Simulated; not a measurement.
```yaml
crystal:
  periodic: [false, false, false]
  atoms:
    - {symbol: C, position_ang: [0.612849, 0.246289, 0.452912]}
    - {symbol: C, position_ang: [0.689891, -1.262081, 0.023488]}
    - {symbol: O, position_ang: [-0.198189, -2.025251, -0.771833]}
    - {symbol: Cu, position_ang: [-1.826594, -0.775304, -1.391599]}
    - {symbol: O, position_ang: [-1.653693, 1.228992, -0.649249]}
    - {symbol: C, position_ang: [-0.470817, 1.333104, 0.121215]}
    - {symbol: H, position_ang: [1.531016, 0.630800, 1.147154]}
    - {symbol: H, position_ang: [1.673405, -1.874051, 0.442979]}
    - {symbol: H, position_ang: [-0.258749, 2.445759, 0.605782]}
basis:
  gaussian: {orbitals: cc-pVTZ}
hamiltonian: {xc: {name: SPW92}}
output: {forces: true}
```

```sh
$ dft run in.yaml --threads 4 --pin off --events-out ev --progress --plain --max-ram 11315MiB
```

Output, abridged:

```
Functional definition: SPW92
1537 factors; their error is unknown
mean field evaluation 1: about -51752.7162 eV, gradient 8.2e1 eV
mean field evaluation 2: about -51526.9346 eV, gradient 4.8e2 eV
mean field evaluation 4: about -51709.6048 eV, gradient 1.8e2 eV
mean field evaluation 8: about -51762.9756 eV, gradient 2.3e-3 eV
mean field -51762.97564683 eV, -1902.2542688160 hartree, gradient 2.0e-5 eV, S^2 0.000000; 0 other end points of the search recorded, 0 dependent functions left out
reference -51762.97569782 eV, -1902.2542706897 hartree; 33, 33 occupied and 227, 227 virtual orbitals, 1537 factors
Total energy: -51762.97569782 eV, -1902.2542706897 hartree
Atom 0 at     0.612849     0.246289     0.452912 Å, force    -1.211163    -0.507207    -0.915849 eV/Å
Atom 1 at     0.689891    -1.262081     0.023488 Å, force    -1.973123     0.409123    -1.101084 eV/Å
Atom 2 at    -0.198189    -2.025251    -0.771833 Å, force     2.504774     4.238540     2.903395 eV/Å
Atom 3 at    -1.826594    -0.775304    -1.391599 Å, force     1.927226     0.807080     1.457358 eV/Å
Atom 4 at    -1.653693     1.228992    -0.649249 Å, force     4.907994    -1.134177     2.700749 eV/Å
Atom 5 at    -0.470817     1.333104     0.121215 Å, force    -1.042975    -1.672256    -1.178467 eV/Å
Atom 6 at     1.531016     0.630800     1.147154 Å, force    -2.204520    -0.923209    -1.666921 eV/Å
Atom 7 at     1.673405    -1.874051     0.442979 Å, force    -2.344086     1.380481    -1.024414 eV/Å
Atom 8 at    -0.258749     2.445759     0.605782 Å, force    -0.564128    -2.598375    -1.174768 eV/Å
Dipole moment:     0.040539     0.016979     0.030626 e Å
```

Run time 2.6 s (4 threads of an Arm Neoverse V1 on a shared host); peak host memory 0.39 GiB.
